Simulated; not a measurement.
Values are calculated unless marked as measured or tabulated.
Ionisation ladder of neptunium, from Np LXXXIX to Np XCIII. Each ion is in the ground configuration listed by NIST, and IE = E(next ion) - E(this ion), with E = 0 for the bare nucleus. Code: a radial shooting solver on a logarithmic mesh with Libxc functionals. Model: scalar-relativistic Kohn-Sham, PBE, spin-unpolarised, spherical densities, point nucleus.

species    configuration  E (hartree)  IE, Delta-SCF (eV)  <r> HOMO (bohr)  IE, NIST (eV)    kind  error (eV)
Np LXXXIX   [He] 2s2 2p1  -13448.7824               29262           0.0505          32500  theory     -3237.6
Np XC           [He] 2s2  -12373.4081               33428           0.0544          33300  theory      +127.8
Np XCI          [He] 2s1  -11144.9575               33838           0.0543          33722  theory      +115.3
Np XCII             [He]   -9901.4515              133898           0.0134         132911  theory      +986.6
Np XCIII             1s1   -4980.8049              135535           0.0133         135202  theory      +332.6

Reference values: NIST Atomic Spectra Database (exp. = measured, semi-emp. = semi-empirical, theory = theoretical value adopted there). Errors are taken from the NIST values before rounding. The ionisation energy per charge of the ion left behind rises most, in proportion, at Np XCII ([He]), from 371.84 to 1455.4 eV. Spin polarisation and multiplet splitting are left out, so open shells lie too high by an amount that depends on their filling. Spin-orbit splitting is averaged out at the scalar-relativistic level. Nuclear size, the Breit interaction and QED, all absent here, shift the 1s and 2s values of heavy ions.

Beside tabulated values, note that spin-unpolarised runs miss the spin-polarisation part of the exchange energy of open shells, and scalar-relativistic runs lack spin-orbit coupling.

Cost: 5 timed runs behind this took 0.02 to 0.04 s of wall time each (median 0.03 s), on one thread (processor not recorded).
